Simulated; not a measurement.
Reactions of C₂H₈SeSi, SMILES `CC[SiH2][SeH]`.

Isolated molecules relaxed with PBE0-D4/def2-TZVP; ΔE leaves out vibrations. CCSD(T)/CBS adds triple-zeta CCSD(T) − MP2 to the extrapolated MP2 energy (def2 sets, frozen cores). This one scheme is used for every species. def2 core potentials past Kr. For Se, Zr outer-core shells are correlated without core-valence functions, which leaves a few kJ/mol of doubt a bond. Scalar relativity is left out up to krypton. One conformer a species, not always the lowest.

(1) Order these by ΔE at CCSD(T)/CBS, lowest first. (Best estimate.)
A. `CC[SiH2][SeH]` + PH₃ → `P[SiH2][SeH]` + ethane
B. `CC[SiH2][SeH]` + H–F → `F[SiH2][SeH]` + ethane
C. `CC[SiH2][SeH]` + `C#[C][Zr]([OH])([OH])[F]` → `[OH][Zr]([OH])([F])[SeH]` + `C#C[SiH2]CC`
D. `CC[SiH2][SeH]` + CH₃SH → `CC[SiH2]SC` + H₂Se

Largest T1 diagnostic: 0.017, for `C#[C][Zr]([OH])([OH])[F]`.

Results:

(1) B (-32.3 kcal/mol), C (-11.1 kcal/mol), A (-6.1 kcal/mol), D (+1.5 kcal/mol).

Wall times of runs on species here: PBE0-D4/def2-TZVP vibrational analysis (9 runs), 1.2 s to 2.8 min each. They ran on 2 to 4 threads of various AMD EPYC, Arm Neoverse and Intel Xeon processors (where recorded). Some shared hosts; development build.
